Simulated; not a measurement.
Reactions of C$_{2}$H$_{4}$BFO$_{2}$ (`BC(F)OC=O`).

Gas-phase electronic energies from the program, PBE0-D4/def2-TZVP geometries. CCSD(T)/CBS adds triple-zeta CCSD(T) − MP2 to the extrapolated MP2 energy (def2 sets, frozen cores). This one scheme is used for every species. DFT in def2-TZVPP. For Ga, Ge outer-core shells are correlated without core-valence functions, which leaves a few kJ/mol of doubt a bond. Scalar relativity is left out up to krypton. Each species was taken in one conformer, which may not be the lowest.

| reaction | r2SCAN-D4 (kJ/mol) |
| --- | --- |
| `BC(F)OC=O` + `C[Si](O)(O)O` → `BO[Si](C)(O)O` + `O=COCF` | -151 |
| `BC(F)OC=O` + `CC(N)=O` → `BNC(C)=O` + `O=COCF` | -129 |
| `BC(F)OC=O` + `C[SiH](N)Cl` → `BN[SiH](C)Cl` + `O=COCF` | -149 |
| `BC(F)OC=O` + `O[SiH2][SiH3]` → `B[SiH2]O` + `O=COC(F)[SiH3]` | 39 |
| `BC(F)OC=O` + `[CH3][Ga]([CH3])[F]` → `B[CH2][Ga]([CH3])[F]` + `O=COCF` | -52 |
| `BC(F)OC=O` + `[CH3][GeH3]` → `[BH2][GeH2][CH3]` + `O=COCF` | 3 |
| `BC(F)OC=O` + `C#CO` → `BC(F)OC#C` + `O=CO` | 1 |
| `BC(F)OC=O` + `[SH][GaH][Cl]` → `B[S][GaH][Cl]` + `O=COCF` | -103 |
| `BC(F)OC=O` + `CN[SiH3]` → `BNC` + `O=COC(F)[SiH3]` | -103 |

**Question.** Give the CCSD(T)/CBS values in the same order. (Estimate.)

**Answer.** Computed: -152, -135, -151, 34, -53, -3, -1, -104, -100 kJ/mol.

Largest T1 diagnostic: 0.016, for `O=CO`.

Wall-clock times of runs on species here: PBE0-D4/def2-TZVP vibrational analysis (14 runs), 10 s to 2.8 min each. They ran on 2 to 4 threads of various AMD EPYC, Arm Neoverse and Intel Xeon processors (where recorded), plus one NVIDIA H100 GPU for one of the runs. Some shared hosts and GPUs; development build.
